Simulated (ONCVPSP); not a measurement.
**Scattering properties, ONCV potential for Th**

| Property | Result |
| --- | --- |
| Element | thorium (Th) |
| Generator | ONCVPSP 4.0.1 |
| Type | optimised norm-conserving Vanderbilt (ONCV) |
| Functional | LDA (Perdew-Zunger) |
| Relativity | scalar-relativistic |
| Frozen core | [Rn] |
| Valence charge | 4 |
| Reference configuration | 6d2 7s2 |
| Partial waves | 7s: rc 3.70 bohr, ncon 4, nbas 8, qcut 1.6 1/bohr, 1 projector; p scattering state at 0.22 Ha: rc 3.45 bohr, ncon 4, nbas 8, qcut 2.6 1/bohr, 2 projectors, debl 2.2 Ha; 6d: rc 3.50 bohr, ncon 4, nbas 8, qcut 5 1/bohr, 2 projectors, debl 3.3 Ha; f scattering state at 0.09 Ha: rc 3.40 bohr, ncon 3, nbas 6, qcut 3.3 1/bohr, 1 projector |
| Local potential | polynomial inside 2.95 bohr (lpopt 5, dvloc0 0 Ha) |
| Core correction | none |

In the p channel the program set the typed energies aside and used 0.050, 2.250 Ha. In the f channel the program set the typed energies aside and used -0.147 Ha.

The phase is arctan(r·R′/R) of the radial function R(r), unwrapped; energies in Ha, scanned from -2 to 5 Ha. A pole is an energy at which the radial function vanishes at the test radius. The pseudo phase is shifted by a multiple of π to meet the all-electron one at the reference energy, and phase errors are pseudo minus all-electron; the curves can meet again beyond the range given. Levels narrower than the energy grid can be missing from the lists of poles.

```
channel  radius (bohr)  reference energy (Ha)  poles, all-electron            poles, pseudo  unbroken range about the reference energy with phases within 0.05 rad  phase error 1 Ha above the reference energy (rad)
      s           3.75                  -0.17    -1.68, 0.41, 2.81  -0.75, 0.37, 1.69, 4.09                                                            -0.7 to 0.6                                             -0.224
      p           3.49                   0.05    -0.81, 1.27, 4.37         1.02, 1.86, 3.71                                                            -0.3 to 0.3                                             -0.057
      d           3.56                  -0.12           0.15, 2.19               0.14, 2.17                                                              below 0.8                                             -0.065
      f           3.45                  -0.15    -0.11, 1.43, 3.91              -0.11, 2.98                                                            -0.2 to 0.0                                             +0.931
```

Note: ghosts flagged at negative energy: s at -20.7 eV; GHOST(+) flagged for p at 49.7 eV. A true bound ghost makes a file unfit for plane-wave use.

Phases in the p channel:

```tsv
E (Ha)	all-electron	pseudo
-1.98	1.381	-1.739
-1.62	1.346	-1.759
-1.26	1.271	-1.789
-0.90	-0.905	-1.836
-0.54	-1.846	-1.929
-0.18	-2.171	-2.202
0.18	-3.642	-3.668
0.54	-4.441	-4.494
0.90	-4.621	-4.675
1.26	-4.709	-4.774
1.62	-4.782	-4.913
1.98	-4.882	-7.989
2.34	-5.183	-8.320
2.70	-7.140	-10.192
3.06	-7.638	-10.792
3.42	-7.747	-10.929
3.78	-7.800	-11.012
4.14	-7.835	-11.110
4.50	-7.864	-11.378
4.86	-7.894	-13.373
```

The ONCVPSP run behind this needed 4.7 s (wall time) on one thread (processor not recorded).
